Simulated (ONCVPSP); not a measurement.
## LDA (Perdew-Wang 92) ONCV dataset for Ho (Z = 67), scalar-relativistic all-electron reference.

The input file (ONCVPSP 4.0.1):

```
# ATOM AND REFERENCE CONFIGURATION
# atsym  z   nc   nv     iexc    psfile
  Ho 67.00    9    4  -001012      upf
#
#   n    l    f
    1    0    2.00
    2    0    2.00
    2    1    6.00
    3    0    2.00
    3    1    6.00
    3    2   10.00
    4    0    2.00
    4    1    6.00
    4    2   10.00
    4    3   11.00
    5    0    2.00
    5    1    6.00
    6    0    2.00
#
# PSEUDOPOTENTIAL AND OPTIMIZATION
# lmax
    3
#
#   l,   rc,      ep,       ncon, nbas, qcut
    0    2.10    0.00    4    8    5.40
    1    2.30    0.00    4    9    7.30
    2    1.80    0.15    4    7    6.20
    3    0.90    0.00    3    7   16.60
#
# LOCAL POTENTIAL
# lloc, lpopt,  rc(5),   dvloc0
    3    5    0.90    0.00
#
# VANDERBILT-KLEINMAN-BYLANDER PROJECTORs
# l, nproj, debl
    0    3    1.60
    1    2    1.60
    2    2    2.40
    3    0    1.80
#
# MODEL CORE CHARGE
# icmod, fcfact, rcfact
    0    0.00    0.00
#
# LOG DERIVATIVE ANALYSIS
# epsh1, epsh2, depsh
   -3.00    5.00    0.02
#
# OUTPUT GRID
# rlmax, drl
    6.00    0.01
#
# TEST CONFIGURATIONS
# ncnf
    4
# nvcnf
#   n    l    f
    4
    4    3   11.00
    5    0    2.00
    5    1    6.00
    6    0    1.00
#
    4
    4    3   11.00
    5    0    2.00
    5    1    6.00
    6    0    0.00
#
    4
    4    3   10.00
    5    0    2.00
    5    1    6.00
    6    0    0.00
#
    4
    4    3    9.00
    5    0    2.00
    5    1    6.00
    6    0    0.00
#
```

Command:

```bash
oncvpsp.x < Ho.dat > Ho.out
```

The program printed (shortened: citation, most of the input echo, consistency checks and plot data are left out):

```
ONCVPSP  (Optimized Norm-Conservinng Vanderbilt PSeudopotential)
scalar-relativistic version 4.0.1

#   n    l    f        energy (Ha)
    1    0    2.00    -2.0377653E+03
    2    0    2.00    -3.4088858E+02
    2    1    6.00    -3.0211479E+02
    3    0    2.00    -7.6115265E+01
    3    1    6.00    -6.4267982E+01
    3    2   10.00    -4.9208412E+01
    4    0    2.00    -1.5012946E+01
    4    1    6.00    -1.1112164E+01
    4    2   10.00    -5.8434732E+00
    4    3   11.00    -1.2351623E-01
    5    0    2.00    -1.8570614E+00
    5    1    6.00    -9.5563991E-01
    6    0    2.00    -1.4481748E-01

Reference configufation results
  iterations    36
  all-electron total energy (Ha)   -1.26082707D+04

Begin loop to  construct optimized pseudo wave functions
and semi-local pseudopoentials for all angular momenta

   Wellstate for l =  0  n =  7
     eigenvalue =   1.4552
     asymptotic potential =   1.9552
     half-point radius =  3.6737

Calculating optimized projector #   1

 for l=   0

    Fraction of norm inside rc  0.955640
    Optimizing pswf for qcut=   5.39 a_B^-1,  ecut=  14.53 Ha
    Residual kinetic energy error=  1.33D-05 Ha

    Energy error per electron        Cutoff
         Ha          eV             Ha
         0.01000     0.27211        6.82
         0.00100     0.02721       10.38
         0.00010     0.00272       12.80
         0.00001     0.00027       15.92

Calculating optimized projector #   2

 for l=   0

    Fraction of norm inside rc  0.056736
    Optimizing pswf for qcut=   5.39 a_B^-1,  ecut=  14.53 Ha
    Residual kinetic energy error=  1.27D-05 Ha

    Energy error per electron        Cutoff
         Ha          eV             Ha
         0.01000     0.27211        2.82
         0.00100     0.02721        9.30
         0.00010     0.00272       12.35
         0.00001     0.00027       15.00

Calculating optimized projector #   3

 for l=   0

    Fraction of norm inside rc  0.175890
    Optimizing pswf for qcut=   5.39 a_B^-1,  ecut=  14.53 Ha
    Residual kinetic energy error=  2.23D-04 Ha

    Energy error per electron        Cutoff
         Ha          eV             Ha
         0.01000     0.27211        8.79
         0.00100     0.02721       12.71
         0.00010     0.00272       16.70
         0.00001     0.00027       32.96

   Wellstate for l =  1  n =  7
     eigenvalue =   0.6444
     asymptotic potential =   1.1444
     half-point radius =  6.1019

Calculating optimized projector #   1

 for l=   1

    Fraction of norm inside rc  0.910570
    Optimizing pswf for qcut=   7.29 a_B^-1,  ecut=  26.58 Ha
    Residual kinetic energy error=  2.44D-09 Ha

    Energy error per electron        Cutoff
         Ha          eV             Ha
         0.01000     0.27211        5.82
         0.00100     0.02721        7.72
         0.00010     0.00272       15.03
         0.00001     0.00027       18.48

Calculating optimized projector #   2

 for l=   1

    Fraction of norm inside rc  0.089780
    Optimizing pswf for qcut=   7.29 a_B^-1,  ecut=  26.58 Ha
    Residual kinetic energy error=  1.02D-08 Ha

    Energy error per electron        Cutoff
         Ha          eV             Ha
         0.01000     0.27211        5.05
         0.00100     0.02721        7.48
         0.00010     0.00272       15.70
         0.00001     0.00027       19.43

WARNING wellstate: moderately localized bound state found for n= 5 l=  2
WARNING scattering state with energy  0.05000000
WARNING will be used for the first projector

   Wellstate for l =  2  n =  5
     eigenvalue =   0.0500
     asymptotic potential =   0.5500
     half-point radius =  3.6028

   Wellstate for l =  2  n =  7
     eigenvalue =   2.4500
     asymptotic potential =   2.9500
     half-point radius =  3.8090

Calculating optimized projector #   1

 for l=   2

    Fraction of norm inside rc  0.329765
    Optimizing pswf for qcut=   6.20 a_B^-1,  ecut=  19.25 Ha
    Residual kinetic energy error=  5.47D-06 Ha

    Energy error per electron        Cutoff
         Ha          eV             Ha
         0.01000     0.27211        6.89
         0.00100     0.02721        9.49
         0.00010     0.00272       11.54
         0.00001     0.00027       16.26

Calculating optimized projector #   2

 for l=   2

    Fraction of norm inside rc  0.115174
    Optimizing pswf for qcut=   6.20 a_B^-1,  ecut=  19.25 Ha
    Residual kinetic energy error=  1.99D-05 Ha

    Energy error per electron        Cutoff
         Ha          eV             Ha
         0.01000     0.27211        8.55
         0.00100     0.02721       11.18
         0.00010     0.00272       13.81
         0.00001     0.00027       30.33

Calculating optimized projector #   1

 for l=   3

    Fraction of norm inside rc  0.658507
    Optimizing pswf for qcut=  16.60 a_B^-1,  ecut= 137.85 Ha
    Residual kinetic energy error=  2.30D-04 Ha

    Energy error per electron        Cutoff
         Ha          eV             Ha
         0.01000     0.27211      112.59
         0.00100     0.02721      127.32
         0.00010     0.00272      270.12

Construct Vanderbilt / Kleinmman-Bylander projectors

B matrix Hermiticity error, ll=   0
   1   2    1.4481E-04
   1   3   -4.3493E-04
   2   3    7.0260E-05

  Orthonormal projector coefficients  3.9366E+01  3.6996E+00  8.2520E-01

B matrix Hermiticity error, ll=   1
   1   2   -1.3272E-04

  Orthonormal projector coefficients  2.2333E+01  8.0680E-01

B matrix Hermiticity error, ll=   2
   1   2   -1.9056E-04

  Orthonormal projector coefficients  1.4593E+01  6.1372E-01

Pseudoatom total energy -168.295993

Diagnostic tests using Vanderbilt-Kleinman-Bylander pseudopotentials
  1 or more projectors used as specified by nproj input data

   l    rcore       rmatch      e in        delta e   norm test  slope test

   0   2.1060019   2.1699446  -1.8570614   0.0000012   1.0001535   1.0001457
   0   2.1060019   2.1699446  -0.1448175   0.0000014   1.0000252   1.0000210
   0   2.1060019   2.1699446   1.4551825   0.0000224   1.0002094   1.0002094

   1   2.3037135   2.3736592  -0.9556399  -0.0000000   1.0001016   1.0001040
   1   2.3037135   2.3736592   0.6443601   0.0000113   1.0001656   1.0001656

   2   1.8026493   1.8573817   0.0500000  -0.0000280   0.9996417   0.9996417
   2   1.8026493   1.8573817   2.4500000   0.0000100   1.0002127   1.0002127

   3   0.9006281   0.9279731  -0.1235162  -0.0000325   0.9999576   0.9997612

 Testing for bound ghosts
   n   l    E NL Schr. Eq   E Basis Diag.   E Cutoff

       0                      -19.202970     79.13  WARNING - GHOST(-)
   1   0       -1.857060       -1.855480     79.13
   2   0       -0.144816       -0.108875     79.13

       1                      -11.088672     74.73  WARNING - GHOST(-)
   2   1       -0.955640       -0.953531     74.73

   3   2       -0.044367       -0.004458     78.99

 Testing for highly-localized positive-energy ghosts
       l    <radius>/rc     E Basis Diag.   E Cutoff

       0        0.745222        9.662419     79.13  WARNING - GHOST(+)

       2        0.247956        0.232455     78.99  WARNING - GHOST(+)

Test configuration 0

   n   l     f        eae           eps        diff
   1   0  2.0000-2037.76526043
   2   0  2.0000 -340.88858056
   2   1  6.0000 -302.11479225
   3   0  2.0000  -76.11526469
   3   1  6.0000  -64.26798218
   3   2 10.0000  -49.20841192
   4   0  2.0000  -15.01294586
   4   1  6.0000  -11.11216368
   4   2 10.0000   -5.84347317
   4   3 11.0000   -0.12351623   -0.12354873   -3.25D-05
   5   0  2.0000   -1.85706143   -1.85706025    1.18D-06
   5   1  6.0000   -0.95563991   -0.95563993   -2.75D-08
   6   0  2.0000   -0.14481748   -0.14481610    1.38D-06

    Total energies and differences
      AE_ref= -1.26082707D+04  AE_tst= -1.26082707D+04  dif=  0.00D+00
      PS_ref= -1.68295993D+02  PS_tst= -1.68295993D+02  dif= -9.95D-13
      PSP excitation error=  9.95D-13

Test configuration 1

   n   l     f        eae           eps        diff
   1   0  2.0000-2038.00829892
   2   0  2.0000 -341.13057042
   2   1  6.0000 -302.35691782
   3   0  2.0000  -76.35589093
   3   1  6.0000  -64.50863609
   3   2 10.0000  -49.44919471
   4   0  2.0000  -15.25415968
   4   1  6.0000  -11.35358723
   4   2 10.0000   -6.08519938
   4   3 11.0000   -0.36571770   -0.36625137   -5.34D-04
   5   0  2.0000   -2.10185733   -2.10162279    2.35D-04
   5   1  6.0000   -1.19960547   -1.19961875   -1.33D-05
   6   0  1.0000   -0.33890062   -0.33892462   -2.40D-05

    Total energies and differences
      AE_ref= -1.26082707D+04  AE_tst= -1.26080304D+04  dif=  2.40D-01
      PS_ref= -1.68295993D+02  PS_tst= -1.68056006D+02  dif=  2.40D-01
      PSP excitation error=  3.76D-04

Test configuration 2

   n   l     f        eae           eps        diff
   1   0  2.0000-2038.29116349
   2   0  2.0000 -341.41148202
   2   1  6.0000 -302.63803572
   3   0  2.0000  -76.63455225
   3   1  6.0000  -64.78733879
   3   2 10.0000  -49.72810476
   4   0  2.0000  -15.53372133
   4   1  6.0000  -11.63347118
   4   2 10.0000   -6.36553896
   4   3 11.0000   -0.64649178   -0.64770803   -1.22D-03
   5   0  2.0000   -2.38627640   -2.38549826    7.78D-04
   5   1  6.0000   -1.48183516   -1.48165782    1.77D-04

    Total energies and differences
      AE_ref= -1.26082707D+04  AE_tst= -1.26075887D+04  dif=  6.82D-01
      PS_ref= -1.68295993D+02  PS_tst= -1.67614211D+02  dif=  6.82D-01
      PSP excitation error=  2.65D-04

Test configuration 3

psatom: WARNING lschvkbb convergence error n,l,iter=   4   3   3
ea(ii),et,emin,emax -1.235487E-01 -1.359036E-01 -1.359036E-01 -1.359036E-01
run_config: WARNING for fully non-local PS atom, stg. 1
 WARNING no output for configuration 4

Test configuration 4

psatom: WARNING lschvkbb convergence error n,l,iter=   4   3   3
ea(ii),et,emin,emax -1.235487E-01 -1.359036E-01 -1.359036E-01 -1.359036E-01
run_config: WARNING for fully non-local PS atom, stg. 1
 WARNING no output for configuration 5
```

Note: ghosts flagged at negative energy: s at -522.5 eV, p at -301.7 eV; GHOST(+) flagged for d at 6.3 eV, s at 262.9 eV. A true bound ghost makes a file unfit for plane-wave use.

The run took about 3.3 s on one core of a shared server CPU.
